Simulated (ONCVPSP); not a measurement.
PBEsol ONCV dataset for sulfur (S), non-relativistic all-electron reference.

The input file (ONCVPSP 4.0.1):

```
# ATOM AND REFERENCE CONFIGURATION
# atsym  z   nc   nv     iexc    psfile
  S 16.00    3    2  -116133      upf
#
#   n    l    f
    1    0    2.00
    2    0    2.00
    2    1    6.00
    3    0    2.00
    3    1    4.00
#
# PSEUDOPOTENTIAL AND OPTIMIZATION
# lmax
    1
#
#   l,   rc,      ep,       ncon, nbas, qcut
    0    0.55    0.00    4    7    9.40
    1    1.75    0.00    4    8    5.40
#
# LOCAL POTENTIAL
# lloc, lpopt,  rc(5),   dvloc0
    4    5    0.40    4.00
#
# VANDERBILT-KLEINMAN-BYLANDER PROJECTORs
# l, nproj, debl
    0    1    0.80
    1    2    1.00
#
# MODEL CORE CHARGE
# icmod, fcfact, rcfact
    3    3.75    1.80
#
# LOG DERIVATIVE ANALYSIS
# epsh1, epsh2, depsh
   -2.00    5.00    0.02
#
# OUTPUT GRID
# rlmax, drl
    6.00    0.01
#
# TEST CONFIGURATIONS
# ncnf
    4
# nvcnf
#   n    l    f
    2
    3    0    2.00
    3    1    3.00
#
    2
    3    0    2.00
    3    1    2.00
#
    2
    3    0    2.00
    3    1    1.00
#
    2
    3    0    2.00
    3    1    0.00
#
```

Command:

```bash
oncvpspnr.x < S.dat > S.out
```

Output (shortened: citation, most of the input echo, consistency checks and plot data are left out):

```
[... start of the log left out ...]

 for l=   1

    Fraction of norm inside rc  0.418025
    Optimizing pswf for qcut=   5.40 a_B^-1,  ecut=  14.57 Ha
    Residual kinetic energy error=  3.30D-05 Ha

    Energy error per electron        Cutoff
         Ha          eV             Ha
         0.01000     0.27211        4.04
         0.00100     0.02721        5.78
         0.00010     0.00272       12.06
         0.00001     0.00027       35.08

Calculating optimized projector #   2

 for l=   1

    Fraction of norm inside rc  0.195999
    Optimizing pswf for qcut=   5.40 a_B^-1,  ecut=  14.57 Ha
    Residual kinetic energy error=  4.94D-05 Ha

    Energy error per electron        Cutoff
         Ha          eV             Ha
         0.01000     0.27211        4.52
         0.00100     0.02721        6.23
         0.00010     0.00272       13.08
         0.00001     0.00027       25.02

Construct Vanderbilt / Kleinmman-Bylander projectors

B matrix Hermiticity error, ll=   1
   1   2    5.3862E-09

  Orthonormal projector coefficients  7.6656E+00  4.3620E-01
oncvpsp: lschvkbb ERROR   1   0 100
```

oncvpspnr.x prints “scalar-relativistic version” in its banner although the run is non-relativistic.

The run stopped because the bound-state solver with the separable projectors failed.

The run took about 0.68 s on one core of a shared server CPU.
